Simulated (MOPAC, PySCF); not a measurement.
Positional isomers: benzothiophene chloro+silyl. All species are isolated molecules in the gas phase. Strings in code marks are SMILES.

Quantity: electronic energy of isomers of C8H7ClSSi relative to `[SiH3]c1cc2c(Cl)cccc2s1`, in eV. Semi-empirical values (MOPAC) are differences of heats of formation.

Level 1: PBE-D3(BJ)/def2-TZVP // PBE0-D3(BJ)/def2-SVP (PySCF)
Level 2: B3LYP/3-21G // PBE0-D3(BJ)/def2-SVP (PySCF)
Level 3: PBE/6-31G* // PBE0-D3(BJ)/def2-SVP (PySCF)
Level 4: PM7 // PBE0-D3(BJ)/def2-SVP (MOPAC)

```csv
species,level 2,level 3,level 4
`[SiH3]c1cc2sccc2cc1Cl`,0.109,0.100,0.186
`[SiH3]c1cc(Cl)c2ccsc2c1`,0.151,0.117,0.311
`[SiH3]c1ccc(Cl)c2ccsc12`,0.123,0.102,0.192
`[SiH3]c1cc(Cl)cc2sccc12`,0.168,0.129,0.324
`[SiH3]c1cc(Cl)cc2ccsc12`,0.141,0.123,0.213
`[SiH3]c1cc2ccsc2cc1Cl`,0.120,0.109,0.184
`[SiH3]c1cc2ccc(Cl)cc2s1`,0.023,0.011,0.029
`[SiH3]c1c(Cl)ccc2sccc12`,0.151,0.141,0.172
```

Problem. What does level 1 give for each, and how far do the other levels lie from it on average?

Solution. 
- `[SiH3]c1cc2sccc2cc1Cl`: 0.093
- `[SiH3]c1cc(Cl)c2ccsc2c1`: 0.118
- `[SiH3]c1ccc(Cl)c2ccsc12`: 0.084
- `[SiH3]c1cc(Cl)cc2sccc12`: 0.123
- `[SiH3]c1cc(Cl)cc2ccsc12`: 0.115
- `[SiH3]c1cc2ccsc2cc1Cl`: 0.101
- `[SiH3]c1cc2ccc(Cl)cc2s1`: 0.021
- `[SiH3]c1c(Cl)ccc2sccc12`: 0.114
Mean absolute difference from level 1, which has limits of its own, over these rows (drawn at random from the members that have all these levels): level 2 0.027 eV, level 3 0.011 eV, level 4 0.105 eV.
